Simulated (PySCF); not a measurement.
C$_{2}$H$_{9}$AlOSi, singlet, geometry from GFN2-xTB (such geometries of metal compounds can be far from the true shape). Base run: DF-CAMB3LYP/6-311++G** run with PySCF.

Input for PySCF:
```python
from pyscf import gto, scf, dft
import numpy

mol = gto.Mole()
mol.atom = '''
    Al    0.164182    0.803069    0.529355
    C     1.719929    1.911976   -0.042751
    H     2.653789    1.343703    0.007146
    H     1.852685    2.808578    0.565673
    H     1.616324    2.235768   -1.082929
    C    -1.100345    1.113640    2.039929
    H    -1.092930    0.274954    2.742768
    H    -2.131097    1.202428    1.683529
    H    -0.874444    2.017105    2.609319
    O    -0.122035   -0.585963   -0.386096
    Si   -0.393204   -1.924513   -1.270148
    H    -1.599104   -2.564109   -0.740573
    H     0.781901   -2.785423   -1.120705
    H    -0.577864   -1.495704   -2.658076
'''
mol.basis = '6-311++g**'
mol.charge = 0
mol.spin = 0
mol.verbose = 4
mol.build()
print('smallest overlap eigenvalue', numpy.linalg.eigvalsh(mol.intor('int1e_ovlp'))[0])

mf = dft.RKS(mol)
mf.xc = 'camb3lyp'
mf = mf.density_fit(auxbasis='def2-universal-jkfit')
mf.kernel()
```

Variants of this job, named by their change:

```
change                               ΔE vs base (mEh)  basis functions  orbitals kept  dipole (D)  SCF cycles        outcome
-----------------------------------  ----------------  ---------------  -------------  ----------  ----------  -------------
base                                            0.000              189            189        0.60           9      converged
remove_linear_dep_ threshold = 1e-6             0.000              189            189        0.60           9      converged
remove_linear_dep_ threshold = 1e-8             0.000              189            189        0.60           9      converged
remove_linear_dep_ threshold = 1e-2                 -              189              -           -          50  not converged
remove_linear_dep_ threshold = 1e-3                 -              189              -           -          50  not converged
remove_linear_dep_ threshold = 1e-5             0.000              189            189        0.60           9      converged
remove_linear_dep_ threshold = 1e-4             0.000              189            189        0.60           9      converged
cart = on                                  (withheld)       (withheld)     (withheld)        0.60           9      converged
```

Question: Fill in the missing entries.

Answer: 
- cart = on, ΔE vs base (mEh): -2.706
- cart = on, basis functions: 194
- cart = on, orbitals kept: 194
